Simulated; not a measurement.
All-electron atom: Cm42+ in [Kr] 4d9.75 4f8 5f0.25 (fractional occupations, a model configuration). Method: Dirac Kohn-Sham, BP86, spin-unpolarised, spherical densities, point nucleus; open shells are shared between the two j in proportion to 2j + 1; computed with a radial shooting solver on a logarithmic mesh with Libxc functionals.

Normalised radial functions P(r) = r R(r) (large component), r in bohr:

```
   r/bohr * 4p3/2, o 4d3/2 (the largest magnitude, 2.1, reaches the edge; | marks zero, & curves that meet)
 0.001142                             &
 0.001298                             &
 0.001475                             &
 0.001676                             &
 0.001921                             &
 0.002183                             &
 0.002481                             o*
 0.002842                             o*
  0.00323                             o*
 0.003672                             o*
 0.004173                             o*
 0.004781                             o *
 0.005434                             o *
 0.006176                             o *
 0.007019                             o  *
 0.008042                             o  *
  0.00914                             o   *
  0.01039                             |o   *
  0.01181                             |o    *
  0.01353                             |o     *
  0.01537                             |o      *
  0.01747                             | o      *
  0.02002                             | o       *
  0.02275                             |  o       *
  0.02586                             |   o       *
  0.02939                             |    o      *
  0.03367                             |      o   *
  0.03827                             |       o *
  0.04349                             |        *o
  0.04943                             |     *     o
  0.05664                             | *           o
  0.06437                           * |              o
  0.07316                      *      |               o
  0.08382                 *           |               o
  0.09526              *              |              o
   0.1083             *               |            o
   0.1231             *               |        o
    0.141                 *           |  o
   0.1602                        * o  |
   0.1821                   o         |  *
    0.207            o                |           *
   0.2371      o                      |                   *
   0.2695   o                         |                        *
   0.3063   o                         |                          *
   0.3482     o                       |                         *
   0.3989         o                   |                    *
   0.4533              o              |               *
   0.5152                   o         |         *
   0.5903                       o     |     *
   0.6709                          o  |  *
   0.7625                            o|*
   0.8667                            o*
   0.9929                             &
    1.128                             &
    1.283                             &
    1.458                             &
     1.67                             &
    1.898                             &
```

4p3/2: eigenvalue -2676.0 eV, 2 radial nodes at r = 0.0600, 0.174 bohr, <r> = 0.318 bohr, 90 % of the charge inside 0.456 bohr. 4d3/2: eigenvalue -2407.5 eV, 1 radial node at r = 0.150 bohr, <r> = 0.309 bohr, 90 % of the charge inside 0.453 bohr.

Time and hardware: the calculation behind this took 0.34 s on one thread of Intel Xeon Platinum 8259CL. The host was shared, so the time is rough.
